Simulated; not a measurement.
Species: Ca. Configuration: [Ar] 4s2. All-electron calculation, Dirac Kohn-Sham, PBEsol, spin-unpolarised, spherical densities, finite nucleus; Fermi nuclear charge, rms radius 3.4776 fm. Program: a radial shooting solver on a logarithmic mesh with Libxc functionals.

Normalised radial functions P(r) = r R(r) (large component), r in bohr:

```
   r/bohr * 2s1/2, o 2p1/2, + 2p3/2 (the largest magnitude, 1.73, reaches the edge; | marks zero, & curves that meet)
  0.01121                             &      *
  0.01472                             |&       *
  0.01932                             |&        *
  0.02536                             | &         *
  0.03328                             |  &         *
  0.04369                             |    &       *
  0.05734                             |      +o  *
  0.07527                             |       *  &
   0.0988                             | *            &
   0.1297                      *      |                  +o
   0.1702             *               |                       &
   0.2234     *                       |                         &
   0.2933  *                          |                         &
   0.3849    *                        |                     &
   0.5053           *                 |              &
   0.6632                   *         |        &
   0.8705                         *   |   &
    1.143                            *|&
      1.5                             &
    1.969                             &
    2.584                             &
    3.392                             &
    4.452                             &
    5.843                             &
     7.67                             &
    10.07                             &
    13.21                             &
```

2s1/2: eigenvalue -413.69 eV, 1 radial node at r = 0.104 bohr, <r> = 0.365 bohr, 90 % of the charge inside 0.568 bohr. 2p1/2: eigenvalue -336.85 eV, 0 radial nodes, <r> = 0.326 bohr, 90 % of the charge inside 0.539 bohr. 2p3/2: eigenvalue -333.17 eV, 0 radial nodes, <r> = 0.329 bohr, 90 % of the charge inside 0.542 bohr.

Run time: the calculation behind this took 0.06 s on one thread (processor not recorded).
